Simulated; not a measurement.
Cm5+, configuration [Rn] 5f5.

Calculated with a radial shooting solver on a logarithmic mesh with Libxc functionals: non-relativistic Kohn-Sham, TPSS, spin-polarised, spherical densities, point nucleus; open shells are filled with parallel spins first (spin-orbit coupling, left out, can overturn this in heavy ions); meta-GGA in the generalised Kohn-Sham scheme; relativity is left out, which matters for an element this heavy.

Energy parts (eV):
part                       energy
total                  -772561.80
kinetic                 772416.75
electron-nucleus      -1827068.24
Hartree                 294712.97
exchange-correlation    -12623.28

Orbitals (lengths in bohr, moments of r in powers of bohr; r(max) is where P^2 peaks):
orbital,occ.,eigenvalue (eV),<r^4>,r(max),<1/r>
1s down,1,-109864.4,2.758e-07,0.01046,95.46
1s up,1,-109864.4,2.758e-07,0.01046,95.46
2s up,1,-19270.61,0.00004288,0.05649,22.68
2s down,1,-19270.58,0.00004287,0.05649,22.68
2p up,3,-18668.98,0.00002653,0.04371,22.72
2p down,3,-18668.96,0.00002652,0.04371,22.72
3s up,1,-4973.423,0.001360,0.1523,8.965
3s down,1,-4972.480,0.001360,0.1522,8.966
3p up,3,-4677.250,0.001175,0.1425,8.929
3p down,3,-4676.391,0.001175,0.1425,8.930
3d up,5,-4125.849,0.0007438,0.1110,8.884
3d down,5,-4125.220,0.0007436,0.1110,8.885
4s up,1,-1331.159,0.02542,0.3301,4.097
4s down,1,-1330.937,0.02541,0.3301,4.097
4p up,3,-1192.219,0.02593,0.3264,4.022
4p down,3,-1191.942,0.02591,0.3264,4.022
4d up,5,-933.3613,0.02636,0.3133,3.877
4d down,5,-932.9420,0.02633,0.3134,3.876
4f up,7,-573.8729,0.02529,0.2637,3.656
4f down,7,-573.0929,0.02521,0.2638,3.656
5s up,1,-341.4587,0.4235,0.6714,1.928
5s down,1,-338.3513,0.4202,0.6700,1.934
5p up,3,-286.0709,0.5023,0.6893,1.842
5p down,3,-282.7290,0.4987,0.6874,1.848
5d up,5,-188.2962,0.7680,0.7319,1.653
5d down,5,-184.5359,0.7673,0.7291,1.658
6s up,1,-92.7539,8.397,1.394,0.8693
6s down,1,-90.6038,8.818,1.405,0.8547
6p up,3,-75.4521,11.95,1.497,0.7942
6p down,3,-73.7159,12.61,1.510,0.7797
5f up,5,-73.3771,2.658,0.8551,1.254
5f down,0,-69.5236,2.874,0.8544,1.245
6d up,0,-48.4532,28.89,1.801,0.6369
6d down,0,-47.4464,30.76,1.829,0.6241
7s up,0,-37.4368,131.2,2.897,0.4255
7s down,0,-36.9302,137.6,2.934,0.4200

The highest occupied level is 5f up at -73.377 eV. Spin moment in Bohr magnetons: 5. Virial ratio -V/T = 2.00019.

Cost: the run behind this needed 0.25 s of wall time on one thread (processor not recorded).
